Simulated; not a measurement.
Stepwise reaction of `[OH][GeH]([OH])[F]` with methanol, as a gas-phase model of exchange steps in deposition or etching. ΔE in kJ/mol.

Calculated with an electronic-structure code (gas phase, PBE0-D4/def2-TZVP geometries, no zero-point term in ΔE). CBS: MP2 limit from def2 TZ/QZ plus the TZ coupled-cluster correction, frozen cores. This one scheme is used for every species. Functionals use def2-TZVPP. B3LYP here is the variant with VWN-RPA as its local correlation; programs differ in this. For Ge outer-core shells are correlated without core-valence functions, which leaves a few kJ/mol of doubt a bond. Scalar relativity is left out up to krypton. Each species was taken in one conformer, which may not be the lowest.

```csv
step,reaction,PBE-D4,B3LYP-D4,ωB97M-V,CCSD(T)/CBS
1,`[OH][GeH]([OH])[F]` + CH₃OH → `C[O][GeH]([OH])[F]` + H₂O,0.6,-1.1,0.2,-3.7
```

(1) Give the row of step 2, `C[O][GeH]([OH])[F]` + CH₃OH → `C[O][GeH]([F])[O]C` + H₂O. (Estimate.)

(2) By hand: ΔE of the 2 steps together at CCSD(T)/CBS.

## Answers

(1) Computed: 
| step | reaction | PBE-D4 | B3LYP-D4 | ωB97M-V | CCSD(T)/CBS |
| --- | --- | --- | --- | --- | --- |
| 2 | `C[O][GeH]([OH])[F]` + CH₃OH → `C[O][GeH]([F])[O]C` + H₂O | 2.5 | 0.5 | 2.1 | -2.2 |

(2) (-3.7) + (-2.2) = -5.9 kJ/mol, or -3.0 kJ/mol a step.

In ΔE the steps differ by no more than 1.5 kJ/mol. PBE-D4 differs from CCSD(T)/CBS by 4.3 to 4.7 kJ/mol a step. Isolated molecules leave out the surface, adducts and barriers. Largest T1 diagnostic: 0.012.

Wall times of runs on species here (3 to 13 atoms): PBE-D4/def2-TZVPP single point (5 runs), 0.25 to 3.1 s each on 2 threads, plus one NVIDIA H100 GPU for one of the runs; PBE0-D4/def2-TZVP vibrational analysis (3 runs), 0.8 to 80 s each on 2 threads. The processor was AMD EPYC 7R13 (where recorded). Some hosts and some GPUs were shared with other jobs. The program was a development build.
